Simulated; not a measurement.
## Cost against result

Saddle point of CH10N2Si, singlet (CH₈N₂Si ([CH3][NH][SiH2][NH2]) + H₂ → SiNH₅ ([NH2][SiH3]) + CH₅N ([CH3][NH2]); bonds formed: Si1–H8, N2–H7; bonds broken: Si1–N2, H7–H8), PBE0-D4/def2-TZVP structure:

Si1  (0.273, 0.388, 1.061)
N2  (0.608, -0.602, -0.504)
C3  (-0.096, -0.205, -1.715)
H4  (0.230, 1.835, 0.743)
H5  (0.846, -0.329, 2.225)
N6  (-1.426, 0.135, 1.347)
H7  (1.652, -0.104, -0.233)
H8  (2.105, 0.602, 0.587)
H9  (0.575, -1.603, -0.348)
H10  (-1.180, -0.276, -1.575)
H11  (0.200, -0.824, -2.563)
H12  (0.155, 0.831, -1.946)
H13  (-2.136, 0.779, 1.042)
H14  (-1.806, -0.628, 1.880)
(Å)

Barriers are electronic and count from the start structure reached by relaxing down the imaginary mode.

Program: an electronic-structure code. Basis: as named in each row. Cores are frozen in the correlated methods. B3LYP uses VWN-RPA correlation. Extrapolation: Hartree–Fock as exp(−7.88 √X), correlation as X^−2.97.

Times are rough, for one single point on 8 threads of a shared host (Arm Neoverse V2).

The estimate by CCSD(T) at an estimated basis limit (MP2 extrapolated from triple and quadruple zeta, plus CCSD(T) − MP2 in triple zeta) is 49.20 kcal/mol.

```json
{"method": "HF", "basis": "STO-3G", "time (s)": "under 1", "barrier (kcal/mol)": "86.82", "method less estimate": "37.62"}
{"method": "PBE-D4", "basis": "STO-3G", "time (s)": "under 1", "barrier (kcal/mol)": "50.98", "method less estimate": "1.78"}
{"method": "SPW92", "basis": "def2-SVP", "time (s)": "under 1", "barrier (kcal/mol)": "30.15", "method less estimate": "-19.05"}
{"method": "B3LYP-D4", "basis": "6-31G", "time (s)": "under 1", "barrier (kcal/mol)": "46.09", "method less estimate": "-3.12"}
{"method": "PBE-D4", "basis": "def2-SVP", "time (s)": "under 1", "barrier (kcal/mol)": "37.73", "method less estimate": "-11.47"}
{"method": "PBE0-D4", "basis": "def2-SVP", "time (s)": "under 1", "barrier (kcal/mol)": "40.83", "method less estimate": "-8.37"}
{"method": "SPW92", "basis": "def2-TZVPP", "time (s)": "under 1", "barrier (kcal/mol)": "32.81", "method less estimate": "-16.40"}
{"method": "PBE-D4", "basis": "def2-TZVPP", "time (s)": "1", "barrier (kcal/mol)": "40.56", "method less estimate": "-8.65"}
{"method": "BLYP-D4", "basis": "def2-TZVPP", "time (s)": "1", "barrier (kcal/mol)": "45.64", "method less estimate": "-3.57"}
{"method": "BHLYP-D4", "basis": "def2-TZVPP", "time (s)": "1", "barrier (kcal/mol)": "50.91", "method less estimate": "1.71"}
{"method": "B3LYP-D4", "basis": "def2-TZVPP", "time (s)": "1", "barrier (kcal/mol)": "47.44", "method less estimate": "-1.76"}
{"method": "PBE0-D4", "basis": "def2-TZVPP", "time (s)": "2", "barrier (kcal/mol)": "43.24", "method less estimate": "-5.96"}
{"method": "CAM-B3LYP-D4", "basis": "def2-TZVPP", "time (s)": "2", "barrier (kcal/mol)": "48.09", "method less estimate": "-1.12"}
{"method": "wB97M-V", "basis": "def2-SVP", "time (s)": "2", "barrier (kcal/mol)": "43.72", "method less estimate": "-5.48"}
{"method": "CCSD(T)", "basis": "def2-SVP", "time (s)": "2", "barrier (kcal/mol)": "48.91", "method less estimate": "-0.30"}
{"method": "r2SCAN-D4", "basis": "def2-TZVPP", "time (s)": "2", "barrier (kcal/mol)": "44.11", "method less estimate": "-5.09"}
{"method": "r2SCAN0-D4", "basis": "def2-TZVPP", "time (s)": "2", "barrier (kcal/mol)": "45.71", "method less estimate": "-3.49"}
{"method": "B2PLYP", "basis": "def2-TZVPP", "time (s)": "3", "barrier (kcal/mol)": "49.63", "method less estimate": "0.43"}
{"method": "PBE-QIDH", "basis": "def2-TZVPP", "time (s)": "3", "barrier (kcal/mol)": "46.88", "method less estimate": "-2.32"}
{"method": "RPA on PBE", "basis": "def2-TZVPP", "time (s)": "3", "barrier (kcal/mol)": "49.35", "method less estimate": "0.15"}
{"method": "wB97X-V", "basis": "def2-TZVPP", "time (s)": "4", "barrier (kcal/mol)": "47.86", "method less estimate": "-1.35"}
{"method": "wB97M-V", "basis": "def2-TZVPP", "time (s)": "4", "barrier (kcal/mol)": "47.27", "method less estimate": "-1.93"}
{"method": "B97M-V", "basis": "def2-TZVPP", "time (s)": "4", "barrier (kcal/mol)": "44.91", "method less estimate": "-4.29"}
{"method": "MP2", "basis": "def2-QZVPP", "time (s)": "13", "barrier (kcal/mol)": "49.53", "method less estimate": "0.32"}
{"method": "CCSD(T)", "basis": "def2-TZVPP", "time (s)": "82", "barrier (kcal/mol)": "49.31", "method less estimate": "0.11"}
```

All methods are single points on the PBE0-D4 structures.

No T1 diagnostic of these runs exceeds 0.011.

Labels in which every atom is bracketed show which atoms are joined, not bond orders.
